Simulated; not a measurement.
Reactions of C3H5BrO, SMILES `C=C(Br)OC`.

Calculated with an electronic-structure code (gas phase, PBE0-D4/def2-TZVP geometries, no zero-point term in ΔE). CCSD(T)/CBS adds triple-zeta CCSD(T) − MP2 to the extrapolated MP2 energy (def2 sets, frozen cores). This one scheme is used for every species, atoms too. DFT in def2-TZVPP. No spin–orbit coupling; open shells (•) take unrestricted orbitals. Spin–orbit coupling would lower the free atoms: a little for C, O; clearly for Br. For Br, Ge outer-core shells are correlated without core-valence functions, so the limit isn't a true one: a few kJ/mol of doubt a bond, and 10 to 20 or more in all where bonds break to atoms. Scalar relativity is left out up to krypton. Each species was taken in one conformer, which may not be the lowest.

```
                                                                          reaction  CCSD/CBS(def2) (kJ/mol)  HF/CBS(def2) (kJ/mol)  MP2/CBS(def2) (kJ/mol)  PBE-D4 (kJ/mol)
                                            `C=C(Br)OC` + NH₃ → `C=C(N)Br` + CH₃OH                       -7                    -12                      -7               -5
`C=C(Br)OC` + `[OH][Ge]([OH])([Cl])[Cl]` → `C[O][Ge]([OH])([Cl])[Cl]` + `C=C(O)Br`                       12                      9                      14               13
                                                  `C=C(Br)OC` + H₂ → `C=COC` + HBr                      -87                   -111                     -71              -70
              `C=C(Br)OC` + `[CH3][AlH][Cl]` → `[CH3][Al]([CH3])[Cl]` + `C=C(O)Br`                      -89                    -76                     -94              -87
                                              `C=C(Br)OC` + H₂S → `C=C(S)OC` + HBr                      -18                    -19                     -18              -17
                                              `C=C(Br)OC` → Br• + 3 C• + 5 H• + O•                     3772                   2721                    3933             3975
                                      `C=C(Br)OC` → `[CH2]` (triplet) + `C=C(O)Br`                      383                    253                     405              403
                                          `C=C(Br)OC` + `BC` → `C=C(Br)BC` + CH₃OH                      -92                    -84                     -93              -80
```

**Question.** Give the CCSD(T)/CBS values in the same order. (An estimate is asked.)

**Answer.** Computed: -5, 13, -80, -88, -17, 3844, 395, -91 kJ/mol.

Largest T1 diagnostic: 0.012, for `C=C(S)OC`.

Wall times of runs on species here (2 to 11 atoms): PBE-D4/def2-TZVPP single point (17 runs), 0.1 to 7 s each on 2 to 4 threads, plus one NVIDIA H100 GPU for one of the runs; PBE0-D4/def2-TZVPP single point (17 runs), 0.05 to 6.5 s each on 2 to 4 threads, plus one NVIDIA H100 GPU for one of the runs; CCSD(T)/def2-TZVPP single point (17 runs), 0.1 s to 3.4 min each on 2 to 4 threads, plus one NVIDIA H100 GPU for one of the runs; PBE0-D4/def2-TZVP relaxation (17 runs), 0.15 to 70 s each on 2 to 4 threads, plus one NVIDIA H100 GPU for one of the runs; PBE0-D4/def2-TZVP vibrational analysis (14 runs), 0.15 s to 3.2 min each on 2 to 4 threads. They ran on various AMD EPYC and Arm Neoverse processors (where recorded). Some hosts and some GPUs were shared, so the times are rough. The program was a development build.
